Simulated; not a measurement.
Species: SnS, charge 0, singlet. SnS (SMILES [S]=[Sn]).
B3LYP-D3(BJ)/def2-TZVP minimum from the program:
```xyz
2

Sn     0.0000     0.0000    -0.5388
S      0.0000     0.0000     1.6838
```

Total energies in def2-TZVPP, 10 correlated electrons, 14 frozen orbitals. UHF or UKS for unpaired electrons; spin-orbit terms are left out. Cores are frozen in correlated methods (noble-gas shells, and filled d and f shells in the p block). Past Kr the def2 sets carry scalar-relativistic core potentials. Spin-orbit terms, left out, reach several kcal/mol for Br and I, and more for heavier atoms. The T1 diagnostic of SSn ([S]=[Sn], singlet) is 0.028 from CCSD and 0.032 from CCSDT.

```csv
method,program,energy (Eh),minus CCSDT(Q) (mEh)
HF,unnamed code,-610.93713,284.68
MP2,unnamed code,-611.18440,37.42
CCSD,unnamed code,-611.20164,20.17
CCSD(T),unnamed code,-611.21926,2.56
CCSDT(Q),unnamed code,-611.22181,0.00
```

Rough core times of the program's runs on a shared machine: CCSD(T) under 20 s, CCSDT(Q) 3 min.
